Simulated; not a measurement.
Results of a calculation; reference values are marked as such.
Kinetic energies: the exact non-interacting value of the Kohn-Sham orbitals and orbital-free approximations, in hartree. Species: Tc+ [Kr] 4d5 5s1; Bk18+ [Xe] 4f14 5d10 6s1. Code: a radial shooting solver on a logarithmic mesh with Libxc functionals. Model: non-relativistic Kohn-Sham, r2SCAN, spin-polarised, spherical densities, point nucleus; meta-GGA in the generalised Kohn-Sham scheme. Every spin shell is full or empty, so the densities are truly spherical. Functionals are evaluated on that one density, not self-consistently.

| functional | Tc+ | Bk18+ |
|---|---|---|
| exact | 4204.76 | 29003.7 |
| Thomas-Fermi | 3972.8 | 27748 |
| TF + vW/9 | 4177.1 | 28823 |
| LC94 | 4208.8 | 29020 |
| revAPBEK | 4219.6 | 29061 |
| Perdew 92 | 4177.5 | 28825 |
| Pearson | 4165.1 | 28782 |
| PG1 | 4880.6 | 32375 |
| DePristo-Kress | 4202.9 | 28953 |
| Ernzerhof | 4190.0 | 28879 |

Timing: of two timed runs behind this, the shorter needed 0.29 s of wall time and the longer 0.38 s, on one thread of Arm Neoverse N1. The hosts were shared with other jobs.
